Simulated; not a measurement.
`BB[SiH2]C` + H₂ → `BB` + `C[SiH3]` at 500 K and 1 bar (hydrogenolysis of a B–Si bond).

Isolated molecules relaxed with PBE0-D4/def2-TZVP; ΔE leaves out vibrations. CCSD(T)/CBS is the MP2 limit (def2-TZVPP, def2-QZVPP) plus CCSD(T) − MP2 in def2-TZVPP, frozen cores. This one scheme is used for every species. One conformer a species, not always the lowest.

```csv
species,CCSD(T)/CBS energy (Eh),H − E (kJ/mol),S (J/(mol·K))
`BB[SiH2]C`,-381.47767,274.0,424.8
H₂,-1.17544,41.0,145.5
`BB`,-51.92346,127.2,266.7
`C[SiH3]`,-330.73916,189.7,296.8
```

H − E and S are ideal-gas, rigid-rotor, harmonic terms from PBE0-D4/def2-TZVP, for one conformer and one mirror image of each species. For small species the MP2-based limit differs from directly extrapolated CCSD(T) by up to some mEh (0.8 for H₂); such offsets cancel only in part. 1 Eh = 2625.50 kJ/mol, R = 8.31446 J/(mol·K).

Task: By hand: ΔE, ΔH, ΔS and ΔG.

Result: ΔE = (-51.92346) + (-330.73916) − (-381.47767) − (-1.17544) = -0.00951 Eh = -25.0 kJ/mol. Δ(H − E) = 127.2 + 189.7 − 274.0 − 41.0 = 1.9, so ΔH = -23.1 kJ/mol. ΔS = 266.7 + 296.8 − 424.8 − 145.5 = -6.8 J/(mol·K). ΔG = -23.1 − 500 × (-6.8)/1000 = -19.7 kJ/mol.

Task: By hand: the equilibrium constant, and the temperature at which ΔG would vanish if ΔH and ΔS stayed fixed.

Result: log₁₀ K = −ΔG/(RT ln 10) = 2.1. ΔG = 0 at ΔH/ΔS = 3397 K, far beyond where these terms or the molecules hold.

The number of gas molecules stays the same, so ΔS is small and ΔH decides. A doubt of 5 kJ/mol in ΔE shifts log₁₀ K by 0.5 here. Other conformers and mirror images would add mixing entropy, several J/(mol·K) or more a flexible species. Modes under 60 cm⁻¹, often nearly free rotors, make the harmonic entropy too high. These are equilibria of isolated gas molecules and say nothing of rates. Largest T1 diagnostic: 0.013 (customary marks: 0.02 for closed shells, 0.045 for open ones).

Wall times of runs on species here (2 to 12 atoms): CCSD(T)/def2-QZVPP single point, 0.15 s on 2 threads; PBE0-D4/def2-TZVPP single point (4 runs), 0.05 to 4.3 s each on 2 to 4 threads; PBE0-D4/def2-TZVP relaxation (4 runs), 0.15 s to 1.8 min each on 2 to 4 threads; CCSD(T)/def2-TZVPP single point (4 runs), 0.1 s to 10 min each on 2 to 4 threads; PBE0-D4/def2-TZVP vibrational analysis (4 runs), 0.15 s to 3.5 min each on 2 to 4 threads; MP2/def2-QZVPP single point (2 runs), 3.2 to 37 s each on 2 threads. They ran on Arm Neoverse V1 or Arm Neoverse V2 (where recorded). Some hosts were shared, and the program was a development build.
